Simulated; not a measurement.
All-electron atom: Fm97+ in [He] 2s1. Calculated with a radial shooting solver on a logarithmic mesh with Libxc functionals: Dirac Kohn-Sham, LB94 model potential, spin-unpolarised, spherical densities, finite nucleus; Fermi nuclear charge, rms radius 5.89 fm (estimated from 0.836 A^(1/3) + 0.57 fm).

Normalised radial functions P(r) = r R(r) (large component), r in bohr:

r           2s1/2
0.001384   1.8170
0.001523   1.9059
0.001676   1.9951
0.001831   2.0764
0.002015   2.1636
0.0022     2.2412
0.002422   2.3220
0.002666   2.3974
0.002911   2.4600
0.003205   2.5193
0.0035     2.5635
0.003852   2.5982
0.00424    2.6160
0.00463    2.6147
0.005097   2.5909
0.005566   2.5455
0.006127   2.4670
0.00669    2.3652
0.007364   2.2181
0.008106   2.0301
0.008852   1.8191
0.009744   1.5445
0.01064    1.2508
0.01171    0.8843
0.01289    0.4708
0.01408    0.0531
0.0155    -0.4399
0.01692   -0.9194
0.01863   -1.4631
0.02034   -1.9693
0.02239   -2.5152
0.02465   -3.0369
0.02691   -3.4769
0.02963   -3.8959
0.03235   -4.2072
0.03561   -4.4504
0.0392    -4.5785
0.0428    -4.5867
0.04712   -4.4741
0.05145   -4.2637
0.05664   -3.9297
0.06234   -3.5076
0.06808   -3.0670
0.07494   -2.5576
0.08183   -2.0914
0.09007   -1.6117
0.09836   -1.2185
0.1083    -0.8557
0.1192    -0.5688
0.1301    -0.3710
0.1433    -0.2186
0.1564    -0.1264
0.1722    -0.0645

2s1/2: eigenvalue -40570 eV, 1 radial node at r = 0.0142 bohr, <r> = 0.0476 bohr, 90 % of the charge inside 0.0757 bohr.

Timing: the calculation behind this took 0.03 s (wall time) on one thread (processor not recorded).
